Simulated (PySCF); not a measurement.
B(F)(Cl)2(OH2) (BCl₂FH₂O), SMILES FB(Cl)Cl.O (of its parts, which are bonded in the computed structure), neutral, multiplicity 1. Geometry: PBE0-D3(BJ)/def2-SVP.

Level of theory: PBE0-D3(BJ)/def2-SVP (PySCF).

Harmonic wavenumbers (cm⁻¹): 121, 222, 245, 317, 355, 367, 483, 604, 659, 789, 972, 1227, 1583, 3739, 3847. Rotational constants (GHz): 3.540, 2.294, 1.947; symmetry number 1.

**Question.** Work out the zero-point energy and the ideal-gas rigid-rotor harmonic-oscillator thermochemistry at 298.15 K and 1 atm.

**Answer.** ZPE = ½ Σ hcν = ½ × 15530 cm⁻¹ = 22.20 kcal/mol. H − E(el) = 26.75 kcal/mol. Entropy in cal/(mol K): translation 40.23, rotation 27.41, vibration 12.22, total 79.86. G − E(el) = 2.94 kcal/mol. Cp = 22.75 cal/(mol K). Modes under 150 cm⁻¹ make the vibrational entropy uncertain.
